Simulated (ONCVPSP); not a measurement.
What one change does to a pseudopotential (Bk (Z = 97), ONCV)

Bk, optimised norm-conserving Vanderbilt (ONCV), made with ONCVPSP 4.0.1 (LDA (Perdew-Zunger), scalar-relativistic). Core [Xe] 4f14 5d10, reference 5f9 6s2 6p6 7s2. Waves: 6s+7s: rc 2.25 bohr, ncon 4, nbas 8, qcut 4.3 1/bohr, 2 projectors; 6p: rc 2.10 bohr, ncon 3, nbas 7, qcut 6.9 1/bohr, 2 projectors, debl 2.7 Ha; d scattering state at 0.15 Ha: rc 2.35 bohr, ncon 4, nbas 8, qcut 3.7 1/bohr, 2 projectors, debl 2.8 Ha; 5f: rc 1.45 bohr, ncon 4, nbas 9, qcut 14.1 1/bohr, 2 projectors, debl 2.6 Ha. Local part: polynomial inside 1.05 bohr (lpopt 4, dvloc0 0 Ha). Core correction: Teter function, fcfact 6, rcfact 1.65.

In the d channel the program set the typed energies aside and used 0.050, 2.850 Ha.

All-electron outer shells of the reference configuration (LDA (Perdew-Zunger), scalar-relativistic, ld1.x):

```
shell  level (eV)  outermost node (bohr)  outermost maximum (bohr)
   6s      -54.72                   0.70                      1.21
   6p      -23.93                   0.80                      1.47
   7s       -4.14                   1.59                      3.28
   5f       -3.73                   0.39                      0.89
```

Change: s: qcut 3.8.

Cutoffs: the cutoffs (Ha) at which the residual kinetic energy of the hardest occupied pseudo-wave falls to 1 and 0.1 mHa per electron; they do not see the model core or the augmentation charge, which bear on the density cutoff. Errors are all-electron minus pseudo energies relative to the spin-unpolarised reference configuration.

**Question.** What does the change do?

**Answer.** The potential gets neither clearly harder nor softer (64 Ha and 74 Ha → 64 Ha and 74 Ha); both files keep a bound ghost (s); of the 4 tests that both files solve, the error grows in 2 and shrinks in 0 by more than 15 % and 0.3 meV (median size 13.0 → 14.2 meV).

| quantity | base | changed |
| --- | --- | --- |
| cutoff, loose | 64 Ha | 64 Ha |
| cutoff, tight | 74 Ha | 74 Ha |
| loose cutoff by channel | s 7.2 Ha, p 15 Ha, f 64 Ha | s 6.5 Ha, p 15 Ha, f 64 Ha |
| bound ghosts | s | s |
| GHOST(+) flags under 300 eV | p at 69.6 eV, d at 134.7 eV | p at 69.6 eV, d at 134.7 eV |
| error for 5f9 6s2 6p6 7s1, meV [ΔE 6.79 eV] | -5.3 | -5.4 |
| error for 5f9 6s2 6p6 7s0, meV [ΔE 19.23 eV] | -16 | -17 |
| error for 5f8 6s2 6p6 7s0, meV [ΔE 44.08 eV] | -31 | -38 |
| error for 5f9 6s2 6p6 7s0 7p1, meV [ΔE 11.15 eV] | -10 | -12 |
| s: phases at 2.28 bohr within 0.05 rad from the reference energy up to (Ha; the scan ends near 5) | 4.7 | 4.5 |
| p: phases at 2.13 bohr within 0.05 rad from the reference energy up to (Ha; the scan ends near 5) | 2.4 | 2.4 |
| d: phases at 2.39 bohr within 0.05 rad from the reference energy up to (Ha; the scan ends near 5) | 4.6 | 4.6 |
| f: phases at 1.47 bohr within 0.05 rad from the reference energy up to (Ha; the scan ends near 5) | to the end of the scan | to the end of the scan |
| rms error of d²Exc/dni dnj with the model core, mHa | 2.86 | 2.89 |

 A true bound ghost makes a file unfit for plane-wave use even where its test errors are small: the radial tests pick states by their node count and pass the ghost by.

Time and hardware: two timed runs behind this took 4.7 s of wall time each, on one thread (processor not recorded).
